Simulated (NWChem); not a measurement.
```csv
,SMILES,formula,geometry optimised at
A,[Te](SC)S,CH4S2Te,PBE0/def2-SVP
B,[SiH](N)(C)O,CH7NOSi,B3LYP/6-31G* (spherical d)
C,[In]([Cl])([SH])[Cl],InHSCl2,PBE0/def2-SVP
D,[Cl][La]([Cl])[F],LaCl2F,PBE0/def2-SVP
```

Problem. Rank by dipole moment, lowest first, as NWChem gives it at PBE/def2-SVP; def2 core potentials past Kr. Flexible species stand in one conformer each, which need not be the lowest.

Solution. A (0.67 D), C (1.76 D), B (2.26 D), D (3.04 D)
